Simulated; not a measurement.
Input:

```yaml
crystal:
  periodic: [false, false, false]
  atoms:
    - { symbol: B, position_ang: [0.173607, -0.299604, -0.012719] }
    - { symbol: F, position_ang: [0.008505, -0.73798, 1.229819] }
    - { symbol: Cl, position_ang: [1.775864, -0.415694, -0.734061] }
    - { symbol: O, position_ang: [-0.879338, 0.031916, -0.772459] }
    - { symbol: H, position_ang: [-1.70839, -0.037452, -0.295239] }
    - { symbol: P, position_ang: [0.389801, 2.612308, 1.127572] }
    - { symbol: H, position_ang: [1.765495, 2.270175, 1.231998] }
    - { symbol: H, position_ang: [0.300319, 2.293064, -0.250358] }
    - { symbol: H, position_ang: [-0.063062, 1.355368, 1.602946] }
basis:
  gaussian: { orbitals: cc-pVDZ }
hamiltonian:
  xc: { name: BHLYP }
relax:
  f_tol: 0.03
  max_steps: 50
```

Command:

```bash
$ dft run input.yaml --threads 2 --pin off --max-ram 3072MiB --backend cpu --events-out ev --progress --plain --runs-dir out
```

Hardware: 2 threads of Arm Neoverse V1 (shared host).

Roughly how long does this run take, and how much memory?

69 s, with a peak of 0.21 GiB, for 19 ionic steps.
